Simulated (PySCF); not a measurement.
These compounds are isomers of formula C6H9FOSi.

A. `C=C[C@@H]1C(=C)[C@@H]1O[SiH2]F`
B. SMILES C[SiH2]c1ccc(CF)o1
C. `C#C[C@@H]1COC[C@H](F)[SiH2]1`

Spectrum 1. $^{1}$H NMR (300 MHz, computed): δ 7.11 (m, 1H), 7.02 (m, 1H), 5.65 (m, 2H), 4.76 (q, 2H), 0.31 (t, 3H). $^{13}$C{$^{1}$H} NMR (computed): δ 162.0 (C), 159.2 (C), 129.7 (CH), 120.7 (CH), 79.2 (CH2), -4.5 (CH3).

Spectrum 2. $^{1}$H NMR (300 MHz, computed): δ 6.25 (m, 1H), 6.10 (m, 1H), 5.78 (m, 1H), 5.58 (m, 1H), 5.36 (m, 1H), 4.93 (m, 1H), 4.85 (m, 1H), 4.46 (m, 1H), 2.34 (m, 1H). $^{13}$C{$^{1}$H} NMR (computed): δ 145.6 (C), 142.9 (CH), 125.5 (CH2), 116.7 (CH2), 57.1 (CH), 34.6 (CH).

Spectrum 3. $^{1}$H NMR (300 MHz, computed): δ 4.79 (m, 1H), 4.64 (m, 1H), 4.55 (m, 1H), 4.49 (m, 1H), 4.15 (m, 1H), 3.50 (m, 1H), 3.37 (m, 1H), 2.23 (m, 1H), 1.52 (d, 1H). $^{13}$C{$^{1}$H} NMR (computed): δ 85.1 (C), 83.3 (CH), 76.6 (CH), 76.4 (CH2), 75.3 (CH2), 17.1 (CH).

One averaged value for each set of equivalent atoms, in vacuum, single conformer, non-relativistic Hamiltonian. Coordinates at the GFN2-xTB level; shielding tensors at PBE0/pcSseg-1 (GIAO); PySCF 2.14.

Chemical shifts δ = σref − σ; $^{1}$H (31.72 ppm), $^{13}$C (186.93 ppm) against TMS, all at this level. Splittings of carbon signals by F and P are missing where no couplings were computed. Where no couplings were computed, multiplicities follow the n + 1 count of equivalent neighbours, and m marks all less simple cases (inequivalent or close neighbours, rings, F or P nearby). Shifts are as computed. Against solution values, carbons near 30 ppm lie about +3 ppm off and those near 130 ppm about +5 ppm. Of 1211 compounds with measured shifts, 218 miss one by over three times the rms of a fit or turn the order of signals round; such compounds aren't used in these exercises.

Match each spectrum to its structure.

Answers

1–B, 2–A, 3–C.

- Spectrum 1 (B): 6 $^{13}$C signals; δC 129.7 is an aromatic CH; δC 79.2 is an sp3 CH2 bonded to F, on an aromatic ring.
- Spectrum 2 (A): 6 $^{13}$C signals; δC 145.6 is a fully substituted alkene carbon; δC 142.9 is an alkene CH.
- Spectrum 3 (C): 6 $^{13}$C signals; δC 85.1 is an alkyne carbon; δC 83.3 is an sp3 CH bonded to F and Si.

Run times: 3 timed runs behind this (PBE0/pcSseg-1 NMR shielding; inputs of 18 atoms) took 68 s to 1.8 min of wall time each, on one thread of Arm Neoverse N1 or Intel Xeon at 2.5 GHz. The hosts were shared with other jobs.
